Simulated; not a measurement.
Consider the redistribution: `C[O][GeH]([Cl])[S]C` + `[F][GaH][F]` → `C[S][GeH2][Cl]` + `C[O][Ga]([F])[F]`.

Calculated with an electronic-structure code (gas phase, PBE0-D4/def2-TZVP geometries, no zero-point term in ΔE). CCSD(T)/CBS is the MP2 limit (def2-TZVPP, def2-QZVPP) plus CCSD(T) − MP2 in def2-TZVPP, frozen cores. For Ga, Ge outer-core shells are correlated without core-valence functions, which leaves a few kJ/mol of doubt a bond. Scalar relativity is left out up to krypton. Each species was taken in one conformer, which may not be the lowest.

| species | CCSD(T)/def2-TZVPP energy (Eh) |
| --- | --- |
| `C[O][GeH]([Cl])[S]C` | -3088.56070 |
| `[F][GaH][F]` | -2123.63040 |
| `C[S][GeH2][Cl]` | -2974.16778 |
| `C[O][Ga]([F])[F]` | -2238.02164 |

(1) Work out ΔE.

Largest T1 diagnostic among the species: 0.015.

Results:

(1) ΔE = (-2974.16778) + (-2238.02164) − (-3088.56070) − (-2123.63040) = 0.00168 Eh = +0.05 eV. CCSD(T)/CBS gives +0.06 eV.

The D4 term adds +0.07 eV with B3LYP and +0.04 eV with PBE0; it sums over pairs of atoms, weighted by their polarisabilities, and B3LYP, whose exchange is more repulsive, gets the larger term. In def2-TZVPP, CCSD(T) changes the Hartree–Fock value by +0.05 eV (the triples alone add +0.02 eV) and MP2 changes it by +0.06 eV.

B3LYP here is the variant with VWN-RPA as its local correlation; programs differ in this.

Wall-clock times of runs on species here (4 to 13 atoms): PBE0-D4/def2-TZVPP single point (4 runs), 0.65 to 7 s each on 2 to 4 threads, plus one NVIDIA H100 GPU for one of the runs; PBE0-D4/def2-TZVP vibrational analysis (3 runs), 9 s to 5.2 min each on 4 threads. They ran on AMD EPYC 7R13 or Arm Neoverse V2 (where recorded). Some hosts and some GPUs were shared, so the times are rough. The program was a development build.
